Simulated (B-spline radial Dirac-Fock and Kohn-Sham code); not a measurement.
**Electron momentum distribution of Md¹⁶⁺: Compton profiles**

System: mendelevium as Md¹⁶⁺ in the configuration 1s2 2s2 2p6 3s2 3p6 3d10 4s2 4p6 4d10 4f14 5s2 5p6 5d10 5f5 6s2.

Model: the impulse approximation on relativistic Hartree-Fock (Dirac-Fock) wave functions, averaged over the configuration. Program: an atomic code on a B-spline grid. pz is in atomic units of momentum; subshell profiles are per electron, for a selection of subshells; open shells are spread over both j values by their weights.

```
 pz   J total   J 4f7/2   J 5d5/2   J 5f7/2   J 6s1/2
1.2     5.283    0.0402     0.114     0.106     0.130
1.7     4.982    0.0402     0.112     0.106    0.0639
2.5     4.494    0.0402     0.100    0.0994    0.0467
3.5     3.662    0.0401    0.0694    0.0764    0.0336
  5     2.550    0.0394    0.0242    0.0333   0.00852
7.2     1.794    0.0355   0.00639   0.00606   0.00615
 10     1.221    0.0258   0.00539   0.00267   0.00151
 15    0.6225    0.0100   0.00108   0.00182  0.000804
 21    0.3262   0.00253  0.000470  0.000547  0.000173
 30    0.1489  0.000317  0.000305  7.26e-05  8.54e-05
 43   0.06055  2.15e-05  6.99e-05  4.96e-06  2.97e-05
 61   0.02342    < 1e-6  8.28e-06    < 1e-6  3.59e-06
 87  0.008950    < 1e-6    < 1e-6    < 1e-6  2.55e-06
```

Task: What is the peak value J(0), and which subshell contributes most to it?

Result: J(0) = 5.855. The 6s1/2 subshell gives the largest part, 12 %.

Mean momentum ⟨p⟩ by subshell (a.u.): 1s1/2 135, 2s1/2 47.9, 2p1/2 61.5, 2p3/2 46.2, 3s1/2 23.2, 3p1/2 27.6, 3p3/2 23.0, 3d3/2 27.6, 3d5/2 26.4, 4s1/2 12.5, 4p1/2 14.1, 4p3/2 12.3, 4d3/2 13.9, 4d5/2 13.3, 4f5/2 14.8, 4f7/2 14.5, 5s1/2 6.61, 5p1/2 7.13, 5p3/2 6.31, 5d3/2 6.66, 5d5/2 6.43, 5f5/2 6.26, 5f7/2 6.16, 6s1/2 3.68.

Values without a named source are computed, but for edge energies of neutral atoms, which are taken from tables.
